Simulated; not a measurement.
Cm5+, configuration [Rn] 5f5.

Method: non-relativistic Kohn-Sham, LB94 model potential, spin-polarised, spherical densities, point nucleus; open shells are filled with parallel spins first (spin-orbit coupling, left out, can overturn this in heavy ions); relativity is left out, which matters for an element this heavy; computed with a radial shooting solver on a logarithmic mesh with Libxc functionals.

Energy parts (eV):
| part | energy |
|---|---|
| kinetic | 773814.77 |
| electron-nucleus | -1828893.64 |
| Hartree | 295156.64 |
(The LB94 potential has no energy functional, so no total or exchange-correlation energy is given.)

Orbitals (lengths in bohr, moments of r in powers of bohr; r(90%) holds 90 % of the orbital's charge):
| orbital | occ. | eigenvalue (eV) | <r^2> | <r> | r(90%) |
|---|---|---|---|---|---|
| 1s up | 1 | -110058.6 | 0.0003307 | 0.01574 | 0.0279 |
| 1s down | 1 | -110058.6 | 0.0003307 | 0.01574 | 0.0279 |
| 2s up | 1 | -19330.60 | 0.005059 | 0.06574 | 0.101 |
| 2s down | 1 | -19330.64 | 0.005059 | 0.06574 | 0.101 |
| 2p up | 3 | -18740.81 | 0.003708 | 0.05538 | 0.0892 |
| 2p down | 3 | -18740.85 | 0.003708 | 0.05538 | 0.0892 |
| 3s up | 1 | -5002.023 | 0.03026 | 0.1631 | 0.237 |
| 3s down | 1 | -5001.579 | 0.03025 | 0.1630 | 0.237 |
| 3p up | 3 | -4708.492 | 0.02753 | 0.1544 | 0.229 |
| 3p down | 3 | -4708.121 | 0.02753 | 0.1544 | 0.229 |
| 3d up | 5 | -4157.873 | 0.02074 | 0.1335 | 0.205 |
| 3d down | 5 | -4157.680 | 0.02073 | 0.1335 | 0.205 |
| 4s up | 1 | -1347.437 | 0.1342 | 0.3457 | 0.491 |
| 4s down | 1 | -1347.228 | 0.1343 | 0.3458 | 0.491 |
| 4p up | 3 | -1209.324 | 0.1340 | 0.3443 | 0.494 |
| 4p down | 3 | -1209.093 | 0.1341 | 0.3444 | 0.494 |
| 4d up | 5 | -950.8446 | 0.1314 | 0.3386 | 0.498 |
| 4d down | 5 | -950.5362 | 0.1315 | 0.3387 | 0.498 |
| 4f up | 7 | -591.2437 | 0.1200 | 0.3215 | 0.493 |
| 4f down | 7 | -590.7682 | 0.1201 | 0.3217 | 0.493 |
| 5s up | 1 | -348.5712 | 0.5513 | 0.7030 | 0.989 |
| 5s down | 1 | -347.7024 | 0.5487 | 0.7013 | 0.986 |
| 5p up | 3 | -293.5594 | 0.5955 | 0.7292 | 1.03 |
| 5p down | 3 | -292.5331 | 0.5921 | 0.7271 | 1.03 |
| 5d up | 5 | -196.3230 | 0.7194 | 0.7975 | 1.15 |
| 5d down | 5 | -194.9284 | 0.7131 | 0.7940 | 1.15 |
| 5f up | 5 | -81.9440 | 1.232 | 1.027 | 1.57 |
| 5f down | 0 | -79.8234 | 1.222 | 1.022 | 1.56 |
| 6s up | 1 | -100.5797 | 2.452 | 1.485 | 2.09 |
| 6s down | 1 | -97.9799 | 2.492 | 1.497 | 2.11 |
| 6p up | 3 | -83.3198 | 2.923 | 1.620 | 2.29 |
| 6p down | 3 | -81.0063 | 2.993 | 1.639 | 2.33 |

The highest occupied level is 6p down at -81.006 eV. The spin density at the nucleus is -0.368 e/bohr^3 (1s 0.001, 2s 0.056, 3s -1.405, 4s 2.369, 5s -3.783, 6s 2.394). Spin moment in Bohr magnetons: 5.

Timing: the calculation behind this took 0.34 s of wall time on one thread (processor not recorded).
